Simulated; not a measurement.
Valence configurations of the radon ion Rn+. All-electron calculation, Dirac Kohn-Sham, LDA (Slater exchange, Perdew-Wang correlation), spin-unpolarised, spherical densities, finite nucleus; open shells are shared between the two j in proportion to 2j + 1; Fermi nuclear charge, rms radius 5.6915 fm. Program: a radial shooting solver on a logarithmic mesh with Libxc functionals. Energies are relative to [Hg] 6p5; eigenvalues in eV.

valence                     E (eV)  e(4f5/2)  e(4f7/2)  e(5d3/2)  e(5d5/2)  e(6p1/2)
[Hg] 6p5                     0.000   -229.43   -222.38   -58.136   -53.682   -19.102
[Xe] 4f14 5d9.5 6s2 6p5.5   19.982   -232.91   -225.86   -60.651   -56.119   -19.871
[Xe] 4f14 5d10 6s1.5 6p5.5   7.266   -230.29   -223.24   -58.910   -54.446   -19.495
[Xe] 4f14 5d10 6s1 6p6      14.604   -231.13   -224.09   -59.673   -55.198   -19.879
[Xe] 4f14 5d9 6s2 6p6       40.880   -236.41   -229.36   -63.152   -58.544   -20.630
[Xe] 4f13 5d10 6s2 6p6      219.48   -252.02   -244.79   -65.533   -60.709   -20.820

NIST lists [Hg] 6p5 as the ground configuration; this level of theory agrees among the configurations tried. The energies are those of spherical spin-averaged densities, not of single terms.

Time and hardware: 6 timed runs behind this took 0.18 s of wall time each, on one thread (processor not recorded).
